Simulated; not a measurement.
Reactions of `[CH3][AlH][c]1ccccc1`.

Calculated with an electronic-structure code (gas phase, PBE0-D4/def2-TZVP geometries, no zero-point term in ΔE). CCSD(T)/CBS is the MP2 limit (def2-TZVPP, def2-QZVPP) plus CCSD(T) − MP2 in def2-TZVPP, frozen cores. This one scheme is used for every species. Each species was taken in one conformer, which may not be the lowest. Close contacts that the SMILES don't draw, and that count in the energies: S···Al 2.56 Å in `[CH3][AlH][O]CS`.

(1) Order these by ΔE at CCSD(T)/CBS, lowest first. (Estimate.)
A. `[CH3][AlH][c]1ccccc1` + `CCS` → `CCSc1ccccc1` + `[CH3][AlH2]`
B. `[CH3][AlH][c]1ccccc1` + `[BH2][AlH][S]C` → `[BH2][AlH][AlH][CH3]` + `CSc1ccccc1`
C. `[CH3][AlH][c]1ccccc1` + `OCS` → `[CH3][AlH][O]CS` + `c1ccccc1`
D. `[CH3][AlH][c]1ccccc1` + `CBN` → `CB[NH][AlH][CH3]` + `c1ccccc1`
E. `[CH3][AlH][c]1ccccc1` + `BO` → `B[O][AlH][CH3]` + `c1ccccc1`
F. `[CH3][AlH][c]1ccccc1` + CH₃SH → `[CH3][AlH][S]C` + `c1ccccc1`
G. `[CH3][AlH][c]1ccccc1` + `[NH2][AlH2]` → `[CH3][AlH][NH][AlH2]` + `c1ccccc1`
H. `[CH3][AlH][c]1ccccc1` + H–F → `Fc1ccccc1` + `[CH3][AlH2]`

Largest T1 diagnostic: 0.014, for `BO`.

## Answers

(1) C (-159.1 kJ/mol), E (-135.7 kJ/mol), F (-108.3 kJ/mol), G (-93.0 kJ/mol), D (-73.9 kJ/mol), A (+44.0 kJ/mol), H (+89.1 kJ/mol), B (+150.2 kJ/mol).

Wall-clock times of runs on species here: PBE0-D4/def2-TZVP vibrational analysis (16 runs), 1.2 s to 4.7 min each. They ran on 2 to 4 threads of various Arm Neoverse and Intel Xeon processors (where recorded). Some shared hosts; development build.
